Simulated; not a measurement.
Reactions of `C[SiH](N)[InH2]`.

Isolated molecules relaxed with PBE0-D4/def2-TZVP; ΔE leaves out vibrations. CCSD(T)/CBS is the MP2 limit (def2-TZVPP, def2-QZVPP) plus CCSD(T) − MP2 in def2-TZVPP, frozen cores. This one scheme is used for every species. DFT in def2-TZVPP. Elements past krypton have def2 core potentials. For Ge, In, Te outer-core shells are correlated without core-valence functions, which leaves a few kJ/mol of doubt a bond. Scalar relativity is left out up to krypton. One conformer a species, not always the lowest.

```
                                                                         reaction  PBE0-D4 (eV)  CCSD(T)/CBS(def2) (eV)
                                        `C[SiH](N)[InH2]` → `N[CH]([SiH3])[InH2]`          1.96                    1.92
                               `C[SiH](N)[InH2]` + HCl → `N[SiH](Cl)[InH2]` + CH₄         -1.27                   -1.26
                                         `C[SiH](N)[InH2]` → `C[N]([SiH3])[InH2]`          0.85                    0.66
`C[SiH](N)[InH2]` + `C=C([SiH3])[TeH]` → `C[SiH](N)[TeH]` + `C=[C]([SiH3])[InH2]`         -0.67                   -0.72
                                     `C[SiH](N)[InH2]` → `[CH3][InH2]` + `N[SiH]`          2.17                    2.02
      `C[SiH](N)[InH2]` + `N[Si](F)(Cl)Cl` → `C[SiH](F)[InH2]` + `N[Si](N)(Cl)Cl`         -0.15                   -0.14
    `C[SiH](N)[InH2]` + `[F][GeH2][AlH2]` → `[F][GeH2][InH2]` + `C[SiH](N)[AlH2]`          0.03                    0.05
                                `C[SiH](N)[InH2]` + H–F → `C[SiH](F)[InH2]` + NH₃         -0.85                   -0.87
                            `C[SiH](N)[InH2]` + `C=N` → `C[SiH](N)C=N` + `[InH3]`          0.23                    0.24
                                   `C[SiH](N)[InH2]` + H₂ → `N[SiH2][InH2]` + CH₄         -0.27                   -0.25
```

Largest T1 diagnostic: 0.015, for `N[SiH]`.

Wall-clock times of runs on species here (2 to 13 atoms): PBE0-D4/def2-TZVPP single point (24 runs), 0.05 to 14 s each; MP2/def2-QZVPP single point (16 runs), 6.5 to 61 s each; PBE0-D4/def2-TZVP relaxation (24 runs), 0.15 s to 2.3 min each; PBE0-D4/def2-TZVP vibrational analysis (22 runs), 0.15 s to 5.2 min each. They ran on 2 to 4 threads of various AMD EPYC, Arm Neoverse and Intel Xeon processors (where recorded). Some hosts were shared with other jobs. The program was a development build.
